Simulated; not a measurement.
Reactions of H7NSi2 (`[SiH3]N[SiH3]`).

Computed with an electronic-structure code on PBE0-D4/def2-TZVP structures; ΔE is electronic, products minus reactants. CBS: MP2 limit from def2 TZ/QZ plus the TZ coupled-cluster correction, frozen cores. Small cases extrapolate CCSD(T) itself. DFT in def2-TZVPP. B3LYP here is the variant with VWN-RPA as its local correlation; programs differ in this. Open shells (•) are unrestricted, without spin–orbit coupling. Spin–orbit coupling would lower the free atoms: a little for F, Si. Each species was taken in one conformer, which may not be the lowest.

| reaction | ωB97M-V (kJ/mol) | B2PLYP (kJ/mol) | B3LYP-D4 (kJ/mol) |
| --- | --- | --- | --- |
| `[SiH3]N[SiH3]` + `OBF` → `FBO[SiH3]` + `N[SiH3]` | -29 | -33 | -30 |
| `[SiH3]N[SiH3]` + `O[Si@H](Cl)C[Si@H](O)Cl` → `[SiH3]N[SiH2]Cl` + `O[SiH2]C[SiH](O)Cl` | -4 | -4 | -4 |
| `[SiH3]N[SiH3]` + F• → `[SiH2]N[SiH3]`• + H–F | -178 | -185 | -187 |
| `[SiH3]N[SiH3]` + `CO[Si](O)(O)O` → `CO[Si](O)(O)O[SiH3]` + `N[SiH3]` | -56 | -59 | -60 |
| `[SiH3]N[SiH3]` → 7 H• + N• + 2 Si• | 3112 | 3066 | 3111 |
| `[SiH3]N[SiH3]` + `O[Si]F` → `F[Si]O[SiH3]` + `N[SiH3]` | -42 | -46 | -45 |
| `[SiH3]N[SiH3]` → H• + `[SiH3][N][SiH3]`• | 487 | 480 | 473 |
| `[SiH3]N[SiH3]` + `F[SiH](Cl)C[SiH3]` → `F[SiH2]N[SiH3]` + `[SiH3]C[SiH2]Cl` | -9 | -10 | -9 |
| `[SiH3]N[SiH3]` → `N[SiH3]` + `[SiH2]` | 285 | 286 | 286 |
| `[SiH3]N[SiH3]` + `C=C(C)[SiH3]` → `C=C(C)[SiH2][SiH3]` + `N[SiH3]` | 55 | 55 | 50 |

Question: Give the CCSD(T)/CBS values in the same order. (An estimate is asked.)

Answer: The calculation gave: -29, -5, -191, -56, 3109, -42, 496, -10, 294, 52 kJ/mol.

Largest T1 diagnostic: 0.018, for `[SiH3][N][SiH3]`•.

Extrapolated directly: `[SiH3]N[SiH3]` → 7 H• + N• + 2 Si•; `[SiH3]N[SiH3]` → `N[SiH3]` + `[SiH2]`.

Wall times of runs on species here (2 to 15 atoms): PBE0-D4/def2-TZVPP single point (20 runs), 0.15 to 8 s each on 2 to 4 threads, plus one NVIDIA H100 GPU for 3 of the runs; PBE0-D4/def2-TZVP vibrational analysis (16 runs), 0.9 s to 4.9 min each on 2 to 4 threads, plus one NVIDIA H100 GPU for one of the runs. They ran on various AMD EPYC, Arm Neoverse and Intel Xeon processors (where recorded). Some hosts and some GPUs were shared with other jobs. The program was a development build.
